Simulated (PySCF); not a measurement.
A species of formula C6H7FO has this rotational fingerprint, computed with CAM-B3LYP/def2-SVPD in PySCF (dipole) on a GFN2-xTB geometry, gas phase:

```
Rotational constants : A = 3860, B = 1397, C = 1039 MHz
Dipole components    : |μa| = 2.05 D, |μb| = 0.38 D, |μc| = 0.00 D
Inertial defect      : -6.33 u·Å²
κ                    : -0.75
```

Question: Which candidate fits, each taken in the one conformer that was computed?
A. `[F:1][CH2:2][C:3]1=[CH:4][CH2:5][CH:6]=[CH:7][O:8]1` with F1–C2–C3–C4 0°
B. `C[C@]1(F)CC=CC1=O`
C. `[CH:1]#[C:2]/[C:3]([CH3:4])=[C:5](\[F:6])[O:7][CH3:8]` with C3–C5–O7–C8 180°
D. `[CH2:1]=[C:2]([CH3:3])[CH2:4][C:5]([F:6])=[C:7]=[O:8]` with C1–C2–C4–C5 -103°, C2–C4–C5–F6 -79°
E. `[CH2:1]=[CH:2][C@H:3]1[CH2:4][O:5][CH:6]=[C:7]1[F:8]` with C1–C2–C3–C4 129°
F. `[CH2:1]=[CH:2][C@@H:3]1[CH2:4][C:5]([F:6])=[CH:7][O:8]1` with C1–C2–C3–C4 -114°

Answer: C. It is C#C/C(C)=C(\F)OC, an asymmetric top, point group Cs. The candidates at the same level (rigid rotor, commonest isotopes):

```
             SMILES  A (MHz)  B (MHz)  C (MHz)  μa (D)  μb (D)  μc (D)  Δ (u·Å²)  point group                        rotor
       FCC1=CCC=CO1     4641     1463     1128    1.49    0.28    0.00     -6.35           Cs               asymmetric top
   C=C[C@H]1COC=C1F     3045     1844     1239    0.77    1.20    0.39    -32.03           C1               asymmetric top
C=C[C@@H]1CC(F)=CO1     5180     1260     1097    1.37    0.77    0.38    -37.62           C1  near-prolate asymmetric top
  C[C@]1(F)CC=CC1=O     2683     2335     1673    2.24    3.70    1.70   -102.75           C1               asymmetric top
    C=C(C)CC(F)=C=O     3079     1403     1074    1.56    0.13    0.86    -53.67           C1               asymmetric top
   C#C/C(C)=C(\F)OC     3860     1397     1039    2.05    0.38    0.00     -6.33           Cs               asymmetric top
```

`FCC1=CCC=CO1` has A 20 % too high; `C=C[C@H]1COC=C1F` has B 32 % too high; `C=C(C)CC(F)=C=O` has A 20 % too low; `C[C@]1(F)CC=CC1=O` has B 67 % too high; `C=C[C@@H]1CC(F)=CO1` has A 34 % too high. In the right answer the mirror of this Cs structure is the ab plane, so μc vanishes by symmetry. No structure here is proved a minimum.

Timing: 6 timed runs behind this (TDDFT CAM-B3LYP/def2-SVPD; inputs of 15 atoms) took 47 to 82 s of wall time each (median 61 s), on one thread of various Arm Neoverse processors (where recorded). Some hosts were shared with other jobs.
